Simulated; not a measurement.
H9Si4, charge +1, singlet, geometry from GFN2-xTB (a state made from the parent by changing its charge). Base run: BLYP/6-31G**.

Here is a job for the program.
Input:
```yaml
crystal:
  periodic: [false, false, false]
  atoms:
    - {symbol: Si, position_ang: [-0.68083034, 2.28875918, -0.02494311]}
    - {symbol: Si, position_ang: [-0.00341551, -0.00027584, 0.00687357]}
    - {symbol: Si, position_ang: [2.28921771, -0.55969711, 0.36701229]}
    - {symbol: Si, position_ang: [-1.60729921, -1.73017417, -0.34591088]}
    - {symbol: H, position_ang: [-0.05332715, 2.90115793, -1.19659514]}
    - {symbol: H, position_ang: [-0.21163880, 2.90455541, 1.21691080]}
    - {symbol: H, position_ang: [-2.14014748, 2.36088778, -0.12008547]}
    - {symbol: H, position_ang: [3.10039517, 0.26649167, -0.52776093]}
    - {symbol: H, position_ang: [2.48831740, -1.98171584, 0.08027516]}
    - {symbol: H, position_ang: [2.57458270, -0.26589372, 1.77184944]}
    - {symbol: H, position_ang: [-1.13656451, -2.95200198, 0.30822460]}
    - {symbol: H, position_ang: [-1.70060861, -1.90864935, -1.79505491]}
    - {symbol: H, position_ang: [-2.88842596, -1.30540053, 0.21979051]}
basis:
  gaussian:
    orbitals: 6-31G__.json
hamiltonian:
  xc: blyp
total_charge: 1
```
The basis file holds 6-31G** in the JSON format of the Basis Set Exchange.

Each row names what was changed in the base input (with any setting that the change needs).

```tsv
change	ΔE vs base (mEh)
base	0.000
final_grid = 10, 20, 41	0.000
forces = on	0.000
lower_state_search = full	0.000
lower_state_search = off	0.000
point_charge = charge:0.5 position_ang:3.7698, -4.909, 0.0079	41.678
accuracy = high	0.001
final_grid = 4, 8, 17	0.018
point_charge = charge:-1.0 position_ang:-2.4632, 5.3533, 1.8902	-95.462
nuclear_model = gaussian	0.668
lower_state_search = light	0.000
```
